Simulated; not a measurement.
Values are calculated unless marked as measured or tabulated.
Species: Pa. Configuration: [Rn] 5f2 7s2 7f1 (not the ground configuration).

Code: a radial shooting solver on a logarithmic mesh with Libxc functionals. Model: scalar-relativistic Kohn-Sham, PBE, spin-unpolarised, spherical densities, finite nucleus; Fermi nuclear charge, rms radius 5.6995 fm.

Energy parts (hartree):
total: -27190.4144
kinetic: 31795.1276
electron-nucleus: -68648.7707
Hartree: 10125.5103
exchange-correlation: -462.2816

Orbitals (lengths in bohr, moments of r in powers of bohr):
orbital,occ.,eigenvalue (hartree),<r^2>
1s,2,-4148.795,0.0002701
2s,2,-772.7506,0.004041
2p,6,-644.8614,0.003591
3s,2,-194.5250,0.02588
3p,6,-158.8985,0.02762
3d,10,-127.3550,0.02299
4s,2,-49.35407,0.1199
4p,6,-37.70367,0.1395
4d,10,-25.76333,0.1526
4f,14,-13.04181,0.1539
5s,2,-11.03080,0.5202
5p,6,-7.45632,0.6618
5d,10,-3.64171,0.9340
5f,2,-0.30208,3.004
6s,2,-1.89588,2.537
6p,6,-1.03885,3.842
7s,2,-0.31016,15.92
7f,1,-0.01346,873.4

The highest occupied level is 7f at -0.366 eV. The density falls to 0.001 e/bohr^3 at r = 5.06 bohr.

Run time: the calculation behind this needed 0.35 s on one thread (processor not recorded).
